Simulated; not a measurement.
All-electron atom: the nobelium ion No+ in [Rn] 5f14 7s1.

Calculated with a radial shooting solver on a logarithmic mesh with Libxc functionals: scalar-relativistic Kohn-Sham, PBEsol, spin-polarised, spherical densities, finite nucleus; open shells are filled with parallel spins first (spin-orbit coupling, left out, can overturn this in heavy ions); Fermi nuclear charge, rms radius 5.9 fm (estimated from 0.836 A^(1/3) + 0.57 fm).

Energy parts (Ry):
part                        energy
total                  -73066.1022
kinetic                 90279.0206
electron-nucleus      -188985.6738
Hartree                 26766.8717
exchange-correlation    -1126.3208

Orbitals (lengths in bohr, moments of r in powers of bohr):
| orbital | occ. | eigenvalue (Ry) | <r^4> |
|---|---|---|---|
| 1s up | 1 | -11017.34 | 1.107e-07 |
| 1s down | 1 | -11017.34 | 1.107e-07 |
| 2s up | 1 | -2146.954 | 0.00001433 |
| 2s down | 1 | -2146.954 | 0.00001433 |
| 2p up | 3 | -1709.582 | 0.00001473 |
| 2p down | 3 | -1709.582 | 0.00001474 |
| 3s down | 1 | -559.4446 | 0.0005042 |
| 3s up | 1 | -559.4446 | 0.0005042 |
| 3p down | 3 | -440.7950 | 0.0006591 |
| 3p up | 3 | -440.7949 | 0.0006591 |
| 3d down | 5 | -353.8440 | 0.0005178 |
| 3d up | 5 | -353.8440 | 0.0005178 |
| 4s up | 1 | -150.8199 | 0.009692 |
| 4s down | 1 | -150.8197 | 0.009692 |
| 4p up | 3 | -112.2364 | 0.01432 |
| 4p down | 3 | -112.2361 | 0.01432 |
| 4d up | 5 | -79.10532 | 0.01752 |
| 4d down | 5 | -79.10499 | 0.01752 |
| 4f up | 7 | -46.02250 | 0.01738 |
| 4f down | 7 | -46.02231 | 0.01738 |
| 5s down | 1 | -35.19988 | 0.1542 |
| 5s up | 1 | -35.19963 | 0.1542 |
| 5p down | 3 | -22.73423 | 0.2665 |
| 5p up | 3 | -22.73390 | 0.2665 |
| 5d down | 5 | -11.28156 | 0.5101 |
| 5d up | 5 | -11.28153 | 0.5102 |
| 6s up | 1 | -5.20360 | 3.860 |
| 6s down | 1 | -5.20105 | 3.836 |
| 6p up | 3 | -2.41099 | 11.90 |
| 6p down | 3 | -2.39920 | 11.53 |
| 5f up | 7 | -0.94553 | 4.731 |
| 5f down | 7 | -0.94186 | 4.429 |
| 7s up | 1 | -0.74578 | 249.3 |
| 7s down | 0 | -0.67519 | 244.3 |

The highest occupied level is 7s up at -10.147 eV. For comparison, the ionisation energy in NIST's Atomic Spectra Database is 12.93 eV (theoretical). In exact Kohn-Sham theory the highest level is minus the ionisation energy, but local and semilocal functionals leave it too shallow, through self-interaction and a potential that decays too fast; potentials with the right tail come closer.

The run behind this took 0.49 s of wall time on one thread (processor not recorded).
